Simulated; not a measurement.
Ionisation ladder of europium, from Eu22+ to Eu43+. Each ion is in the ground configuration listed by NIST, and IE = E(next ion) - E(this ion). Method: Dirac Kohn-Sham, exchange-only PBE, spin-unpolarised, spherical densities, finite nucleus; open shells fill j = l - 1/2 first; Fermi nuclear charge, rms radius 5.1115 fm; computed with a radial shooting solver on a logarithmic mesh with Libxc functionals.

| species | configuration | IE, Delta-SCF (eV) | -e(HOMO) (eV) | HOMO | IE, NIST (eV) | kind | error (eV) |
|---|---|---|---|---|---|---|---|
| Eu22+ | [Kr] 4d5 | 706.99 | 687.27 | 4d5/2 | 709 | theory | -2.0 |
| Eu23+ | [Kr] 4d4 | 754.40 | 734.17 | 4d3/2 | 755 | theory | -0.6 |
| Eu24+ | [Kr] 4d3 | 795.25 | 774.72 | 4d3/2 | 795 | theory | +0.2 |
| Eu25+ | [Kr] 4d2 | 836.70 | 815.88 | 4d3/2 | 838 | theory | -1.3 |
| Eu26+ | [Kr] 4d1 | 878.73 | 857.62 | 4d3/2 | 879 | theory | -0.3 |
| Eu27+ | [Kr] | 1037.6 | 1016.4 | 4p3/2 | 1037 | theory | +0.6 |
| Eu28+ | [Ar] 3d10 4s2 4p5 | 1080.3 | 1058.9 | 4p3/2 | 1078 | theory | +2.3 |
| Eu29+ | [Ar] 3d10 4s2 4p4 | 1123.3 | 1101.8 | 4p3/2 | 1124 | theory | -0.7 |
| Eu30+ | [Ar] 3d10 4s2 4p3 | 1166.6 | 1144.9 | 4p3/2 | 1167 | theory | -0.4 |
| Eu31+ | [Ar] 3d10 4s2 4p2 | 1252.8 | 1230.2 | 4p1/2 | 1249 | theory | +3.8 |
| Eu32+ | [Ar] 3d10 4s2 4p1 | 1298.2 | 1275.5 | 4p1/2 | 1296 | theory | +2.2 |
| Eu33+ | [Ar] 3d10 4s2 | 1414.4 | 1391.5 | 4s1/2 | 1406 | theory | +8.4 |
| Eu34+ | [Ar] 3d10 4s1 | 1460.5 | 1437.3 | 4s1/2 | 1456.1 | semi-emp. | +4.5 |
| Eu35+ | [Ar] 3d10 | 2492.7 | 2441.8 | 3d5/2 | 2495 | theory | -2.3 |
| Eu36+ | [Ar] 3d9 | 2595.4 | 2543.8 | 3d5/2 | 2591 | theory | +4.4 |
| Eu37+ | [Ar] 3d8 | 2699.6 | 2647.2 | 3d5/2 | 2697 | theory | +2.6 |
| Eu38+ | [Ar] 3d7 | 2805.3 | 2752.2 | 3d5/2 | 2807 | theory | -1.7 |
| Eu39+ | [Ar] 3d6 | 2912.4 | 2858.6 | 3d5/2 | 2914 | theory | -1.6 |
| Eu40+ | [Ar] 3d5 | 3020.9 | 2966.4 | 3d5/2 | 3022 | theory | -1.1 |
| Eu41+ | [Ar] 3d4 | 3167.1 | 3111.1 | 3d3/2 | 3168 | theory | -0.9 |
| Eu42+ | [Ar] 3d3 | 3280.1 | 3223.4 | 3d3/2 | 3279 | theory | +1.1 |
| Eu43+ | [Ar] 3d2 | 3394.5 | 3337.1 | 3d3/2 | 3398 | theory | -3.5 |

Reference values: NIST Atomic Spectra Database (exp. = measured, semi-emp. = semi-empirical, theory = theoretical value adopted there). The ionisation energy per charge of the ion left behind rises most, in proportion, at Eu35+ ([Ar] 3d10), from 41.730 to 69.241 eV. Spin polarisation and multiplet splitting are left out, so open shells lie too high by an amount that depends on their filling.

Beside tabulated values, note that spin-unpolarised runs miss the spin-polarisation part of the exchange energy of open shells.

Time and hardware: 23 timed runs behind this needed 0.05 to 0.09 s of wall time each (median 0.07 s), on one thread (processor not recorded).
